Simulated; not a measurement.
Question: These are the eigenvalues of the occupied orbitals of an atom or ion with whole-number occupations (eV). Method: scalar-relativistic Kohn-Sham, AM05, spin-polarised, spherical densities, point nucleus; computed with a radial shooting solver on a logarithmic mesh with Libxc functionals.

1s up: -107084.9
1s down: -107084.8
2s up: -19799.23
2s down: -19799.21
2p up: -16628.56
2p down: -16628.53
3s up: -4963.644
3s down: -4963.618
3p up: -4076.264
3p down: -4076.235
3d up: -3268.473
3d down: -3268.446
4s up: -1259.187
4s down: -1259.148
4p up: -969.0387
4p down: -968.9963
4d up: -664.3845
4d down: -664.3377
4f up: -336.3845
4f down: -336.3351
5s up: -298.0313
5s down: -297.9324
5p up: -210.2227
5p down: -210.1221
5d up: -115.1520
5d down: -114.9801
6s up: -74.6929
6s down: -73.9746
6p up: -52.9353
6p down: -52.1299

Which element is it, and in what charge state? The configuration may be excited. Open shells, if any, are filled with parallel spins first.

Answer: Z = 89, actinium, charge +4: Ac4+ in [Hg] 6p5. The list shows which subshells hold electrons but not how many an open one holds; the 1s level, -3935.3 hartree, gives Z - s = 88.7 by -(Z - s)^2/2, which with screening and relativity narrows Z to a few neighbours, and the depths of the outer levels then fix element, charge and occupations together.

Time and hardware: the run behind this needed 0.77 s of wall time on one thread (processor not recorded).
